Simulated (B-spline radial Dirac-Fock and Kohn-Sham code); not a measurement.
No²⁺: photoemission with Cu Kα (8047.8 eV) photons

System: the No²⁺ ion in the configuration [Rn] 5f14.

The run's input, task.json:

```json
{"items": [{
  "Z": 102,
  "q": 2,
  "cfg": [[1, 0, 2], [2, 0, 2], [2, 1, 6], [3, 0, 2], [3, 1, 6], [3, 2, 10], [4, 0, 2], [4, 1, 6], [4, 2, 10], [4, 3, 14], [5, 0, 2], [5, 1, 6], [5, 2, 10], [5, 3, 14], [6, 0, 2], [6, 1, 6]],
  "A": 259,
  "rrms": 5.8989,
  "do": ["binding", "quiet", "photo", "scan"],
  "hv": [21.22, 85.3, 147.0, 200, 800, 2984.4, 8047.8, 15000, 16000.0, 16100.0, 17479.3, 21300.0, 27200.0, 27300.0, 36500.0, 59318.2]
}]}
```

Launch: `python xray_run.py task.json out`

These are calculated numbers from a B-spline atomic structure program; the model is Dirac-Hartree-Slater photoionisation with all multipoles and Dirac-Fock thresholds. The asymmetry parameter β is from the dipole term alone. Kinetic energies are from the vacuum level.

| subshell | electrons | binding (eV) | kinetic (eV) | σ (kb) | β |
| --- | --- | --- | --- | --- | --- |
| 3s | 2 | 7704.0 | 343.8 | 7.33 | 1.49 |
| 3p1/2 | 2 | 7258.6 | 789.2 | 10.9 | 1.04 |
| 3p3/2 | 4 | 5731.8 | 2316.0 | 29.5 | 1.32 |
| 3d3/2 | 4 | 5050.4 | 2997.4 | 35.2 | 1.12 |
| 3d5/2 | 6 | 4764.8 | 3283.0 | 45.3 | 1.22 |
| 4s | 2 | 2123.0 | 5924.8 | 2.77 | 1.63 |
| 4p1/2 | 2 | 1914.9 | 6132.9 | 3.70 | 1.67 |
| 4p3/2 | 4 | 1493.4 | 6554.4 | 8.21 | 1.67 |
| 4d3/2 | 4 | 1168.6 | 6879.2 | 7.26 | 1.42 |
| 4d5/2 | 6 | 1094.6 | 6953.2 | 9.32 | 1.34 |
| 4f5/2 | 6 | 665.5 | 7382.3 | 2.36 | 0.98 |
| 4f7/2 | 8 | 645.2 | 7402.6 | 2.82 | 0.94 |
| 5s | 2 | 513.8 | 7534.0 | 0.839 | 1.66 |
| 5p1/2 | 2 | 425.6 | 7622.2 | 1.04 | 1.71 |
| 5p3/2 | 4 | 316.9 | 7730.9 | 2.15 | 1.72 |
| 5d3/2 | 4 | 187.0 | 7860.8 | 1.57 | 1.46 |
| 5d5/2 | 6 | 170.8 | 7877.0 | 1.98 | 1.35 |
| 5f5/2 | 6 | 26.14 | 8021.7 | 0.313 | 0.98 |
| 5f7/2 | 8 | 23.88 | 8023.9 | 0.362 | 0.93 |
| 6s | 2 | 88.08 | 7959.7 | 0.171 | 1.67 |
| 6p1/2 | 2 | 59.55 | 7988.2 | 0.178 | 1.72 |
| 6p3/2 | 4 | 41.97 | 8005.8 | 0.308 | 1.73 |

Branching ratios of the spin-orbit partners (statistical value in brackets): 3p 2.70 (2.00), 3d 1.28 (1.50), 4p 2.22 (2.00), 4d 1.28 (1.50), 4f 1.20 (1.33), 5p 2.06 (2.00), 5d 1.26 (1.50), 5f 1.16 (1.33), 6p 1.73 (2.00).
